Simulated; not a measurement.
Two structures of CH4BCl2F, singlet, reached by relaxing down either side of one saddle point (PBE0-D4/def2-TZVP). Energies are electronic, without zero-point energy. Computed with an electronic-structure code (basis: def2-TZVPP and def2-QZVPP); correlated methods freeze the cores. Extrapolation: Hartree–Fock as exp(−7.88 √X), correlation as X^−2.97. First:

B1  (-0.714, 0.641, -0.611)
C2  (0.787, 0.512, -0.264)
Cl3  (-1.909, -0.408, 0.170)
Cl4  (-1.336, 1.815, -1.736)
H5  (-0.509, -1.753, 1.259)
F6  (0.203, -2.240, 1.606)
H7  (1.111, -0.532, -0.255)
H8  (0.942, 0.873, 0.760)
H9  (1.426, 1.092, -0.929)
(Å)

Second:

| atom | x (Å) | y (Å) | z (Å) |
| --- | --- | --- | --- |
| B1 | -1.9794 | -0.0736 | -0.0080 |
| C2 | 1.5893 | 0.0151 | 0.0700 |
| Cl3 | -1.9846 | -0.8401 | -1.5686 |
| Cl4 | -2.0892 | 1.6539 | 0.1559 |
| H5 | 0.9385 | -0.4951 | 0.7804 |
| F6 | -1.9009 | -0.8154 | 1.0697 |
| H7 | 2.2342 | -0.7164 | -0.4158 |
| H8 | 2.1991 | 0.7448 | 0.6016 |
| H9 | 0.9930 | 0.5268 | -0.6853 |

(1) Which bonds change from the first to the second?

(2) Give the saddle point's structure and its height above each. (An estimate is asked for; the value comes from the calculation.)

No T1 diagnostic of these runs exceeds 0.011. The end structure is not quite a true minimum (one mode of 48i cm⁻¹).

Results:

(1) CH₃BCl₂ ([CH3][B]([Cl])[Cl]) + HF → BCl₂F ([F][B]([Cl])[Cl]) + CH₄; bonds formed: B1–F6, C2–H5; bonds broken: B1–C2, H5–F6.

(2) Computed: 33.41 kcal/mol above the first and 59.82 kcal/mol above the second (CCSD(T) at an estimated basis limit (MP2 extrapolated from triple and quadruple zeta, plus CCSD(T) − MP2 in triple zeta)).
| atom | x (Å) | y (Å) | z (Å) |
| --- | --- | --- | --- |
| B1 | -0.8247 | 0.0496 | -0.1177 |
| C2 | 0.8968 | 0.0845 | -0.0717 |
| Cl3 | -1.4373 | -0.8655 | -1.5156 |
| Cl4 | -1.5348 | 1.6449 | 0.2250 |
| H5 | 0.0920 | -0.5871 | 0.8523 |
| F6 | -0.9751 | -0.8621 | 1.1887 |
| H7 | 1.4466 | -0.8294 | -0.3130 |
| H8 | 1.3890 | 0.6578 | 0.7187 |
| H9 | 0.9476 | 0.7074 | -0.9668 |

Labels in which every atom is bracketed show which atoms are joined, not bond orders.

For scale, one of the runs: CCSD(T)/def2-TZVPP, 233 basis functions, launched by `dft run in.yaml --threads 4 --pin off --events-out ev --progress --plain --max-ram 9574MiB`. The run took 2.1 min on 4 CPU threads of an Arm Neoverse V1 (shared host), with 4.1 GiB of host memory at its peak.
